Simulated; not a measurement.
A set of 12 reactions (ligand exchange), with CCSD(T)/CBS values in kJ/mol:

```csv
reaction,ΔE
`F[SiH]([SiH3])[CH2][AlH2]` + `CCSS` → `CCSS[SiH3]` + `F[SiH2][CH2][AlH2]`,-60.6
`[GaH2][C]1=NC1` + `C[SeH]` → `C[Se][GaH2]` + `C1=NC1`,-96.7
`B[Si](C)(C)C` + NH₃ → `C[Si](C)(C)N` + BH₃,-78.2
`[F][AlH][CH2][SiH3]` + `FCS` → `FC[S][AlH][F]` + `C[SiH3]`,-115.8
`C#[C][AlH2]` + `C[NH][AlH2]` → `C[N]([AlH2])[AlH2]` + `C#C`,-21.7
`[CH3][GeH2][C]#CF` + `C=N` → `C=[N][GeH2][CH3]` + `C#CF`,23.4
`O[SiH](O)[O][GeH3]` + `[NH2][GeH3]` → `O[SiH](O)[NH][GeH3]` + `[OH][GeH3]`,52.3
`FC[SiH](F)[AlH2]` + `C[SeH]` → `C[Se][AlH2]` + `FC[SiH2]F`,-137.8
`B[CH2][AlH][CH3]` + `N[SiH2][SiH3]` → `BN[SiH2][SiH3]` + `[CH3][AlH][CH3]`,-96.2
`[OH][Ga]([F])[SH]` + `O[SiH3]` → `[OH][Ga]([F])[O][SiH3]` + H₂S,23.8
`CC(C)[NH][Al]([F])[F]` + HI → `[F][Al]([F])[I]` + `CC(C)N`,-56.0
`C[SiH2]B[NH][AlH2]` + HCl → `C[SiH2]Cl` + `B[NH][AlH2]`,-132.4
```

Isolated molecules relaxed with PBE0-D4/def2-TZVP; ΔE leaves out vibrations. CCSD(T)/CBS adds triple-zeta CCSD(T) − MP2 to the extrapolated MP2 energy (def2 sets, frozen cores). This one scheme is used for every species. Functionals use def2-TZVPP. B3LYP here is the variant with VWN-RPA as its local correlation; programs differ in this. Elements past krypton have def2 core potentials. For Ga, Ge, I, Se outer-core shells are correlated without core-valence functions, which leaves a few kJ/mol of doubt a bond. Scalar relativity is left out up to krypton. One conformer a species, not always the lowest. Close contacts that the SMILES don't draw, and that count in the energies: Al···F 1.96 Å in `FC[S][AlH][F]`.

Task: Give the mean, mean absolute and largest difference (level minus CCSD(T)/CBS, kJ/mol) for: PBE-D4, r2SCAN-D4, PBE0-D4, B3LYP-D4, ωB97X-V, PBE, r2SCAN, PBE0, B3LYP, MP2/def2-TZVPP, SCS-MP2/def2-TZVPP, CCSD/def2-TZVPP, CCSD(T)/def2-TZVPP, HF/CBS(def2). (An estimate is asked.)

Result: the program gave:
```csv
level,mean,mean absolute,largest
PBE-D4,7.7,8.8,21.5
r2SCAN-D4,2.5,2.8,10.7
PBE0-D4,5.2,6.0,15.4
B3LYP-D4,1.9,3.4,10.0
ωB97X-V,2.1,2.5,7.6
PBE,7.9,8.5,20.0
r2SCAN,2.4,2.9,10.4
PBE0,5.3,6.2,14.1
B3LYP,2.2,4.2,9.1
MP2/def2-TZVPP,-3.0,4.1,-10.2
SCS-MP2/def2-TZVPP,-2.4,5.2,-11.5
CCSD/def2-TZVPP,1.1,3.3,-7.9
CCSD(T)/def2-TZVPP,1.5,2.9,7.7
HF/CBS(def2),-5.6,11.1,-26.8
```

The largest T1 diagnostic in the set is 0.014, for `[OH][Ga]([F])[O][SiH3]` (customary mark 0.02).

CCSD(T)/CBS is a level of theory with its own doubt, and the functionals carry their triple-zeta basis error, so these figures describe this set and don't rank the functionals.

Wall times of runs on species here (2 to 16 atoms): PBE-D4/def2-TZVPP single point (47 runs), 0.2 to 12 s each on 2 to 8 threads, plus one NVIDIA H100 GPU for 2 of the runs; r2SCAN-D4/def2-TZVPP single point (47 runs), 0.45 to 15 s each on 2 to 8 threads, plus one NVIDIA H100 GPU for 2 of the runs; PBE0-D4/def2-TZVP relaxation (47 runs), 0.6 s to 1.9 min each on 2 to 8 threads, plus one NVIDIA H100 GPU for 3 of the runs; PBE0-D4/def2-TZVP vibrational analysis (39 runs), 1.5 s to 9.5 min each on 2 to 8 threads. They ran on various AMD EPYC, Arm Neoverse and Intel Xeon processors (where recorded). Some hosts and some GPUs were shared, and the program was a development build.
